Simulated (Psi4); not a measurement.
Here is a job for Psi4.
```
memory 2 GB

molecule mol {
0 1
  C    -0.000634   -0.004602    0.760696
  C     0.000634    0.004602   -0.760696
  H     0.005317    1.011178    1.149761
  H    -0.885803   -0.510532    1.139811
  H     0.877625   -0.521403    1.141215
  H    -0.005317   -1.011178   -1.149761
  H    -0.877625    0.521403   -1.141215
  H     0.885803    0.510532   -1.139811
}

set basis 3-21g
set reference rks

energy('pbe0')
print_variables()
```

**Question.** What number of basis functions does PBE0/3-21G run with Psi4 give?

**Answer.** 30

**Question.** What nuclear repulsion energy does PBE0/3-21G give?

**Answer.** 42.4440 Eh

**Question.** Give the dipole moment at the level PBE0/3-21G.

**Answer.** 0.00 D

**Question.** What is the computed total energy (PBE0/3-21G)?

**Answer.** -79.2910 Eh
